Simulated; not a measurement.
Molecule: C3H4NSSi, charge 0, multiplicity 2. It need not be the lowest isomer of its formula. 
Coordinates optimised at B3LYP-D3(BJ)/def2-TZVP:
```xyz
10

Si    -2.1006    -0.4929     0.1491
C     -0.2501    -0.2439     0.0113
N      0.6138    -1.2258    -0.0915
C      1.9154    -0.7924    -0.1794
C      2.0062     0.5581    -0.1393
S      0.5060     1.3426     0.0069
H     -2.7212     0.8476     0.2451
H     -2.6025    -1.1966    -1.0503
H     -2.4116    -1.2810     1.3607
H      2.7227    -1.5015    -0.2681
```
Charge 0, spin multiplicity 2.

Property: atomisation energy (electronic, to ground-state atoms), in kcal/mol. Valence correlation only, unless marked. Open shells are spin-unrestricted. Spin-orbit coupling is left out. Non-relativistic. The coupled-cluster limit lacks core correlation, which all-electron functionals hold. Basis-set limits of correlation are two-point, X^-3; Hartree-Fock from the larger set.

```tsv
level	program	atomisation energy (kcal/mol)
HF/6-31G*	unnamed code	619.7
BLYP/def2-TZVPD	unnamed code	919.5
```

Question: Estimate the value at CCSD(T)/CBS(cc-pV(T+d)Z,cc-pV(Q+d)Z) as computed with an electronic-structure code.

Answer: 922.4 kcal/mol, so BLYP/def2-TZVPD differs from it by -2.9 kcal/mol.
